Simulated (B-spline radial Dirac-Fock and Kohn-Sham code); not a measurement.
**Elastic and transport cross sections of livermorium for electrons**

Calculated with a B-spline atomic structure program, using relativistic (Dirac) partial waves in the static field of the Dirac-Fock atom with Furness-McCarthy exchange, without polarisation or absorption potentials. σ_tr1 and σ_tr2 weight the cross section with 1 − P₁ and 1 − P₂ of cos θ; "backward" is the share scattered beyond 90°.

| energy (eV) | σ (a₀²) | σ_tr1 (a₀²) | σ_tr2 (a₀²) | σ/σ_tr1 | backward (%) |
| --- | --- | --- | --- | --- | --- |
| 1000 | 13.4 | 2.91 | 3.39 | 4.59 | 11 |
| 1170 | 12.5 | 2.64 | 2.92 | 4.76 | 9.9 |
| 1310 | ? | ? | ? | ? | ? |
| 1400 | 11.6 | 2.31 | 2.45 | 5.04 | 8.9 |
| 1500 | 11.3 | 2.19 | 2.29 | 5.17 | 8.4 |
| 1550 | 11.2 | 2.13 | 2.22 | 5.24 | 8.2 |
| 1820 | 10.4 | 1.85 | 1.90 | 5.62 | 7.3 |
| 2000 | 9.96 | 1.69 | 1.74 | 5.88 | 6.8 |
| 2100 | 9.74 | 1.61 | 1.66 | 6.03 | 6.6 |
| 2580 | 8.85 | 1.31 | 1.37 | 6.75 | 5.9 |
| 2950 | 8.31 | 1.14 | 1.21 | 7.32 | 5.5 |
| 3000 | 8.25 | 1.12 | 1.20 | 7.39 | 5.5 |
| 3880 | 7.30 | 0.834 | 0.946 | 8.75 | 4.7 |
| 4120 | 7.09 | 0.777 | 0.894 | 9.13 | 4.5 |
| 4420 | 6.86 | 0.715 | 0.838 | 9.59 | 4.3 |
| 4840 | 6.56 | 0.641 | 0.769 | 10.2 | 4.0 |
| 5000 | 6.46 | 0.616 | 0.746 | 10.5 | 3.9 |
| 5850 | 5.98 | 0.507 | 0.640 | 11.8 | 3.3 |
| 6920 | 5.50 | 0.410 | 0.541 | 13.4 | 2.8 |
| 10000 | 4.56 | 0.253 | 0.366 | 18.0 | 1.8 |
| 11200 | 4.29 | 0.217 | 0.323 | 19.8 | 1.5 |
| 12600 | 4.03 | 0.185 | 0.282 | 21.8 | 1.3 |

Question: Fill in the row for 1.31 keV.

Answer: σ = 12.0 a₀², σ_tr1 = 2.43 a₀², σ_tr2 = 2.62 a₀², σ/σ_tr1 = 4.92, backward 9.3 %. The ratio σ/σ_tr1 is roughly the number of elastic collisions that randomise the direction.
